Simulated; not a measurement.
## One elementary step

Start structure (C2H10SSi, closed shell), relaxed at PBE0-D4/def2-TZVP:

Si1  (0.425, -0.265, 1.211)
C2  (0.468, -0.617, -0.628)
C3  (-0.576, -1.637, -1.074)
H4  (1.445, 0.752, 1.595)
H5  (-0.914, 0.249, 1.619)
H6  (0.689, -1.504, 1.994)
H7  (0.731, 3.273, 0.443)
S8  (-0.402, 3.326, -0.272)
H9  (0.325, 0.334, -1.149)
H10  (1.475, -0.962, -0.885)
H11  (-0.440, -2.598, -0.572)
H12  (-1.590, -1.294, -0.850)
H13  (-0.523, -1.819, -2.150)
H14  (-1.112, 2.762, 0.717)
(Å)

The step: C₂H₈Si (CC[SiH3]) + H₂S → SiH₄S ([SiH3][SH]) + C₂H₆ (CC); bonds formed: Si1–S8, C2–H7; bonds broken: Si1–C2, H7–S8. Program: an electronic-structure code. Basis: def2-TZVPP and def2-QZVPP. Cores are frozen in the correlated methods. Extrapolation: Hartree–Fock as exp(−7.88 √X), correlation as X^−2.97. Energies below are by CCSD(T) at an estimated basis limit (MP2 extrapolated from triple and quadruple zeta, plus CCSD(T) − MP2 in triple zeta).

(1) What are the electronic barrier and the energy of the step, from the start structure to the end structure? (To be estimated.)

T1 diagnostic: at most 0.012.

Results:

(1) The calculation gives: Barrier 229.8 kJ/mol; step energy -63.2 kJ/mol (downhill); reverse barrier, their difference, 293.0 kJ/mol. Barrier and step energy count from the start structure, the reverse barrier from the end structure.

The saddle point: One imaginary mode of 958i cm⁻¹.
```csv
pair,start (Å),saddle (Å),end (Å)
Si1–S8,3.97,2.56,2.14
C2–H7,4.04,1.31,1.09
Si1–C2,1.87,2.16,4.22
H7–S8,1.34,1.81,3.28
```

Zero-point energy (harmonic, PBE0-D4): ZPE is 278.7 kJ/mol at the start and 278.4 kJ/mol at the saddle, so the barrier goes from 229.8 to 229.5 kJ/mol.

Labels in which every atom is bracketed show which atoms are joined, not bond orders.

For scale, one of the runs: CCSD(T)/def2-TZVPP, 286 basis functions, launched by `dft run in.yaml --threads 8 --pin off --events-out ev --progress --plain --max-ram 19148MiB`. Time: 25 s of wall clock on 8 CPU threads of an Intel Xeon 6975P-C; the host was shared. Peak host memory: 8.9 GiB.
